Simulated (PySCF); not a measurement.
# A series of derivatives of C1C2CC3C1C23

Parent skeleton `[CH2:1]1[CH:2]2[CH2:3][CH:4]3[CH:5]1[CH:6]23`; one hydrogen on atom 2 is replaced by X. Hydrogens on one atom are averaged.

- geometry from GFN2-xTB
- σ from GIAO-PBE0/pcSseg-1
- program: PySCF 2.14
- in vacuum, no relativistic terms, a single conformation, averaged over atoms made equivalent by symmetry, fast rotation or ring inversion

Chemical shifts δ = σref − σ; TMS for 13C, 1H, all at this level.

Parent (X = H): C1/C3 38.0, C2 39.1, C4/C5 19.3, C6 34.5, H(C1)/H(C3) 2.16, H(C4)/H(C5) 1.71, H(C6) 2.89 ppm. Effects are Δδ = δ(X) − δ(H), positive for deshielding.

(1) Give Δδ (ppm) for X = CH2OCH3, N=CH2, cPr.

(2) Which position responds most, and to which substituents?

Answers

(1) 
```csv
X,SMILES,C1/C3,C2,C4/C5,C6,H(C1)/H(C3),H(C4)/H(C5),H(C6)
CH2OCH3,COC[C@]12C[C@@H]3[C@H](C1)[C@@H]32,+3.1,+10.8,-1.0,-0.9,-0.14,-0.03,-0.24
N=CH2,C=N[C@]12C[C@@H]3[C@H](C1)[C@@H]32,+2.8,+32.7,-3.1,+5.9,+0.08,+0.00,+0.44
cPr,C1CC1[C@]12C[C@@H]3[C@H](C1)[C@@H]32,+3.5,+14.9,-2.7,-4.1,-0.10,-0.14,-0.53
```

(2) C2: from +10.8 ppm with CH2OCH3 to +32.7 ppm with N=CH2.

Run times: 4 timed runs behind this (PBE0/pcSseg-1 NMR shielding; inputs of 14 to 21 atoms) took 12 to 87 s of wall time each, on one thread of Arm Neoverse V1 (where recorded). Some hosts were shared with other jobs.
